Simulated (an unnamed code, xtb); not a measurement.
One start, two levels: Cl2H2O2Si2 (intended: SMILES Cl[Si@H]1O[Si@H](Cl)O1), all coordinates scaled by 1.20.

```xyz
8

Cl    -1.7591     1.4114    -2.6488
Si    -0.5264     1.2475    -0.4643
O     -1.2755    -0.2781     0.6988
Si     0.5264    -1.2475     0.4643
Cl     1.7591    -1.4114     2.6488
O      1.2755     0.2781    -0.6988
H     -0.3690     2.7632     0.4261
H      0.3690    -2.7632    -0.4261
```
Charge 0, spin multiplicity 1.

With GFN2-xTB in xtb the first stationary point (minimum) lies 181.4 kcal/mol below the start; the intended bonds are there; point group C2h.

**Question.** What does PBE0/def2-TZVP, restricted as run in the unnamed code give from the same start?

**Answer.** The same connectivity: the first stationary point (minimum) lies 203.9 kcal/mol below the start; the intended bonds are there; point group C2h.
Bonds (Å): Cl1–Si2 2.024, Si2–O3 1.667, Si2–O6 1.667, Si2–H7 1.468, O3–Si4 1.667, Si4–Cl5 2.024, Si4–O6 1.667, Si4–H8 1.468; angles (°): Cl1–Si2–O3 113.6, Cl1–Si2–O6 113.6, Cl1–Si2–H7 108.3, O3–Si2–O6 90.1, O3–Si2–H7 115.3, O6–Si2–H7 115.3, Si2–O3–Si4 89.9, O3–Si4–Cl5 113.6, O3–Si4–O6 90.1, O3–Si4–H8 115.3, Cl5–Si4–O6 113.6, Cl5–Si4–H8 108.3, O6–Si4–H8 115.3, Si2–O6–Si4 89.9.  Bonds are judged by distance (1.2 times the sum of covalent radii, 1.32 for bridging hydrogen, 1.5 where pieces are held stiffly; atoms across a flat four-ring of two O, N, S or halogen bridges, and doubly bridged s-block atoms, are not joined).
